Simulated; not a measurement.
`[BH2][Zn][NH2]` + `C=N` → `BN=C` + `[NH2][ZnH]` at 500 K and 1 bar (cleavage of the B–Zn bond).

Computed with an electronic-structure code on PBE0-D4/def2-TZVP structures; ΔE is electronic, products minus reactants. CBS: MP2 limit from def2 TZ/QZ plus the TZ coupled-cluster correction, frozen cores. This one scheme is used for every species. Scalar relativity is left out up to krypton. One conformer a species, not always the lowest.

```tsv
species	CCSD(T)/CBS energy (Eh)	H − E (kJ/mol)	S (J/(mol·K))
`[BH2][Zn][NH2]`	-1860.24610	151.9	362.1
`C=N`	-94.52360	124.2	249.5
`BN=C`	-119.93970	162.4	290.1
`[NH2][ZnH]`	-1834.88092	106.3	294.3
```

H − E and S are ideal-gas, rigid-rotor, harmonic terms from PBE0-D4/def2-TZVP, for one conformer and one mirror image of each species. 1 Eh = 2625.50 kJ/mol, R = 8.31446 J/(mol·K).

Task: By hand: ΔE, ΔH, ΔS and ΔG.

Result: ΔE = (-119.93970) + (-1834.88092) − (-1860.24610) − (-94.52360) = -0.05092 Eh = -133.7 kJ/mol. Δ(H − E) = 162.4 + 106.3 − 151.9 − 124.2 = -7.4, so ΔH = -141.1 kJ/mol. ΔS = 290.1 + 294.3 − 362.1 − 249.5 = -27.2 J/(mol·K). ΔG = -141.1 − 500 × (-27.2)/1000 = -127.5 kJ/mol.

Task: By hand: the equilibrium constant, and the temperature at which ΔG would vanish if ΔH and ΔS stayed fixed.

Result: log₁₀ K = −ΔG/(RT ln 10) = 13.3. ΔG = 0 at ΔH/ΔS = 5188 K, far beyond where these terms or the molecules hold.

ΔH outweighs TΔS. A doubt of 5 kJ/mol in ΔE shifts log₁₀ K by 0.5 here. Other conformers and mirror images would add mixing entropy, several J/(mol·K) or more a flexible species. These are equilibria of isolated gas molecules and say nothing of rates. Largest T1 diagnostic: 0.016 (customary marks: 0.02 for closed shells, 0.045 for open ones).

Wall-clock times of runs on species here (5 to 7 atoms): PBE0-D4/def2-TZVP relaxation (4 runs), 8 to 24 s each; PBE0-D4/def2-TZVP vibrational analysis (4 runs), 11 to 79 s each. They ran on 2 threads of Arm Neoverse V1 (where recorded). Some hosts were shared, and the program was a development build.
